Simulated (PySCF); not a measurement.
Precursor series Hf F-OH. Isolated molecules, 0 K electronic values unless said otherwise. One relaxed conformer stands for each flexible species; it need not be the lowest.

The HOMO from two functionals at the same geometries (BP86-D3(BJ)/def2-SVP), both in PySCF: PBE-D3(BJ)/def2-TZVP and TPSSh-D3(BJ)/def2-TZVP. 

```
species                                  PBE-D3(BJ)/def2-TZVP (eV)  TPSSh-D3(BJ)/def2-TZVP (eV)
---------------------------------------  -------------------------  ---------------------------
0 of 4 F replaced by OH                                     -10.09                       -11.01
1 of 4 F replaced by OH ([Hf(F)3(OH)])                       -8.43                        -9.22
2 of 4 F replaced by OH ([Hf(F)2(OH)2])                      -7.79                        -8.56
3 of 4 F replaced by OH                                      -7.15                        -7.91
4 of 4 F replaced by OH ([Hf(OH)4])                          -6.71                        -7.46
```

Over these rows, which are the whole series from 0 to 4 F replaced, PBE minus TPSSh-D3(BJ): mean +0.80 eV, from +0.75 eV to +0.92 eV.
